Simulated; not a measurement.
All-electron atom: Pa2+ in [Hg] 5f2 6p4 6d3 (not the ground configuration).

All-electron calculation, Dirac Kohn-Sham, PBEsol, spin-unpolarised, spherical densities, point nucleus; open shells fill j = l - 1/2 first. Program: a radial shooting solver on a logarithmic mesh with Libxc functionals.

Energy parts (eV):
total: -742685.85
kinetic: 906015.51
electron-nucleus: -1912291.91
Hartree: 276155.69
exchange-correlation: -12565.15

Orbitals (lengths in bohr, moments of r in powers of bohr; <r^-3> diverges for s and p1/2; r(90%) holds 90 % of the orbital's charge):
orbital  occ.  eigenvalue (eV)  <r^-3>  r(90%)  small-component weight
1s1/2       2        -112775.0       -  0.0256                1.24e-01
2s1/2       2        -20987.36       -  0.0908                2.92e-02
2p1/2       2        -20227.33       -  0.0788                2.93e-02
2p3/2       4        -16601.55   33940  0.0922                2.49e-02
3s1/2       2        -5289.276       -   0.221                1.00e-02
3p1/2       2        -4944.850       -   0.213                9.96e-03
3p3/2       4        -4111.922    8377   0.238                8.66e-03
3d3/2       4        -3565.818    1489   0.213                8.55e-03
3d5/2       6        -3395.900    1153   0.220                8.23e-03
4s1/2       2        -1349.520       -   0.467                3.62e-03
4p1/2       2        -1195.123       -   0.470                3.51e-03
4p3/2       4        -979.1133    2194   0.521                3.01e-03
4d3/2       4        -732.9869   364.8   0.531                2.80e-03
4d5/2       6        -693.1612   275.1   0.546                2.68e-03
4f5/2       6        -369.9071   67.25   0.559                2.34e-03
4f7/2       8        -359.6408   63.02   0.567                2.29e-03
5s1/2       2        -310.1136       -   0.964                1.15e-03
5p1/2       2        -250.8031       -    1.01                1.05e-03
5p3/2       4        -200.4256   509.7    1.13                8.82e-04
5d3/2       4        -113.8558   69.30    1.30                6.93e-04
5d5/2       6        -106.4235   51.54    1.34                6.56e-04
6s1/2       2         -61.6290       -    2.12                2.83e-04
6p1/2       2         -44.3795       -    2.39                2.28e-04
6p3/2       2         -35.7633   84.74    2.70                1.80e-04
5f5/2       2         -18.6992   5.381    2.34                2.84e-04
5f7/2       0         -17.9241   4.922    2.40                2.72e-04
6d3/2       3         -16.1275   7.002    3.86                9.15e-05
6d5/2       0         -15.3866   5.131    4.00                8.53e-05

The highest occupied level is 6d3/2 at -16.128 eV. The configuration is held as typed, so some empty levels lie below it. Summed over all electrons, <r^2> = 67.27 bohr^2, which gives a Langevin (diamagnetic) susceptibility term of -53.3 x 10^-6 cm^3/mol.

Cost: the run behind this took 0.24 s of wall time on one thread (processor not recorded).
